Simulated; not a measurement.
Reactions of C4H9FGeO, SMILES `CC(C)(C)[O][Ge][F]`.

Isolated molecules relaxed with PBE0-D4/def2-TZVP; ΔE leaves out vibrations. CCSD(T)/CBS adds triple-zeta CCSD(T) − MP2 to the extrapolated MP2 energy (def2 sets, frozen cores). This one scheme is used for every species, atoms too. DFT in def2-TZVPP. No spin–orbit coupling; open shells (•) take unrestricted orbitals. Spin–orbit coupling would lower the free atoms: a little for C, F, O; clearly for Ge. For Br, Ge outer-core shells are correlated without core-valence functions, so the limit isn't a true one: a few kJ/mol of doubt a bond, and 10 to 20 or more in all where bonds break to atoms. Scalar relativity is left out up to krypton. One conformer a species, not always the lowest.

| reaction | CCSD/CBS(def2) (kcal/mol) | ωB97M-V (kcal/mol) | CCSD(T)/CBS(def2) (kcal/mol) |
| --- | --- | --- | --- |
| `CC(C)(C)[O][Ge][F]` → `[OH][Ge][F]` + `C=C(C)C` | 15.8 | 17.1 | 16.8 |
| `CC(C)(C)[O][Ge][F]` + `CC(C)(C)O` → `CC(C)(C)[O][Ge][O]C(C)(C)C` + H–F | 11.5 | 14.1 | 10.2 |
| `CC(C)(C)[O][Ge][F]` + H₂ → `CC(C)[O][Ge][F]` + CH₄ | -13.2 | -12.8 | -12.0 |
| `CC(C)(C)[O][Ge][F]` + H₂S → `CC(C)(C)S` + `[OH][Ge][F]` | -4.9 | -4.5 | -4.9 |
| `CC(C)(C)[O][Ge][F]` + HBr → `[F][Ge][Br]` + `CC(C)(C)O` | -7.4 | -7.3 | -6.6 |
| `CC(C)(C)[O][Ge][F]` → 4 C• + F• + Ge• + 9 H• + O• | 1497.8 | 1521.3 | 1520.8 |
| `CC(C)(C)[O][Ge][F]` + `CCC` → `CCCC(C)(C)C` + `[OH][Ge][F]` | -6.0 | -5.4 | -6.0 |
| `CC(C)(C)[O][Ge][F]` + `O[SiH3]` → `[F][Ge][O][SiH3]` + `CC(C)(C)O` | -3.2 | -2.8 | -2.5 |
| `CC(C)(C)[O][Ge][F]` + CH₃OH → `C[O][Ge][F]` + `CC(C)(C)O` | -0.6 | -0.6 | -0.2 |
| `CC(C)(C)[O][Ge][F]` → `CC(C)[O][Ge][F]` + `[CH2]` (triplet) | 105.2 | 108.4 | 108.3 |

Largest T1 diagnostic: 0.015, for `C[O][Ge][F]`.

Wall times of runs on species here (2 to 29 atoms): PBE0-D4/def2-TZVPP single point (20 runs), 0.05 to 6 s each on 2 to 11 threads, plus one NVIDIA H100 GPU for 4 of the runs; PBE0-D4/def2-TZVP vibrational analysis (16 runs), 0.15 s to 5.1 min each on 2 to 4 threads, plus one NVIDIA H100 GPU for one of the runs. They ran on various AMD EPYC, Arm Neoverse and Intel Xeon processors (where recorded). Some hosts and some GPUs were shared, and the program was a development build.
